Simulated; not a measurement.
Consider the formal exchange of groups at the In–C bond: `N[CH2][InH][NH2]` + `CCF` → `C[CH2][InH][NH2]` + `NCF`.

Calculated with an electronic-structure code (gas phase, PBE0-D4/def2-TZVP geometries, no zero-point term in ΔE). CCSD(T)/CBS is the MP2 limit (def2-TZVPP, def2-QZVPP) plus CCSD(T) − MP2 in def2-TZVPP, frozen cores. Elements past krypton have def2 core potentials. For In outer-core shells are correlated without core-valence functions, which leaves a few kJ/mol of doubt a bond. One conformer a species, not always the lowest.

```tsv
species	MP2/def2-TZVPP energy (Eh)
`N[CH2][InH][NH2]`	-340.99132
`CCF`	-178.76230
`C[CH2][InH][NH2]`	-324.96508
`NCF`	-194.80738
```

(1) Work out ΔE.

Largest T1 diagnostic among the species: 0.014.

## Answers

(1) ΔE = (-324.96508) + (-194.80738) − (-340.99132) − (-178.76230) = -0.01884 Eh = -49.5 kJ/mol. CCSD(T)/CBS gives -45.9 kJ/mol.

From PBE to PBE0 (25 % exact exchange), in def2-TZVPP and without D4, ΔE moves by −3.5 kJ/mol.

Wall-clock times of runs on species here: CCSD(T)/def2-TZVPP single point (4 runs), 9.5 s to 2.6 min each. They ran on 2 to 4 threads of various Arm Neoverse and Intel Xeon processors (where recorded). Some shared hosts; development build.
